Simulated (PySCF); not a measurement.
Atoms are numbered as in `[CH2:1]=[CH:2]/[CH:3]=[CH:4]/[c:5]1[cH:6][cH:7][cH:8][cH:9][n:10]1` (H(Xn): hydrogen on atom n). Ha(C1) is cis to C3; Hb(C1) is trans to C3.

Single conformer, relativity neglected, isolated molecule. Shielding tensors at PBE0/pcSseg-1 (GIAO); geometry: GFN2-xTB; PySCF 2.14.

References, each an isolated molecule treated in the same way: TMS for ¹³C.

Do the ¹³C shifts follow the atomic charges (in e)? Tabulate both.

Answers


```tsv
atoms	hybridisation	δ (ppm)	σ para (ppm)	Hirshfeld	IAO	Mulliken	ESP-fitted
C5	sp2	160.8	-226	+0.06	+0.13	+0.18	+0.93
C9	sp2	155.6	-217	+0.02	-0.00	+0.16	+0.35
C2	sp2	145.3	-212	-0.04	-0.13	-0.18	-0.09
C3	sp2	144.3	-212	-0.04	-0.12	-0.02	+0.14
C7	sp2	142.5	-208	-0.03	-0.12	+0.00	+0.17
C4	sp2	138.4	-207	-0.06	-0.17	-0.16	-0.70
C1	sp2	129.1	-194	-0.09	-0.31	-0.13	-0.49
C6	sp2	128.7	-197	-0.05	-0.18	-0.10	-0.61
C8	sp2	126.1	-198	-0.06	-0.19	-0.18	-0.50
```

Correlation coefficients of δ with charge over these carbons: Hirshfeld +0.90, IAO +0.91, Mulliken +0.82, ESP-fitted +0.90; with the paramagnetic shielding -0.98. With so few points these coefficients are fragile. Charge is one influence among several: hybridisation and low-lying excitations act through the paramagnetic term.

Shifts are as computed. Against solution values, carbons near 30 ppm lie about +3 ppm off and those near 130 ppm about +5 ppm. Of 1211 compounds with measured shifts, 218 miss one by over three times the rms of a fit or turn the order of signals round; such compounds aren't used in these exercises.

The PBE0/pcSseg-1 NMR shielding run behind this (19 atoms in its input) took 52 s of wall time on one thread (processor not recorded).
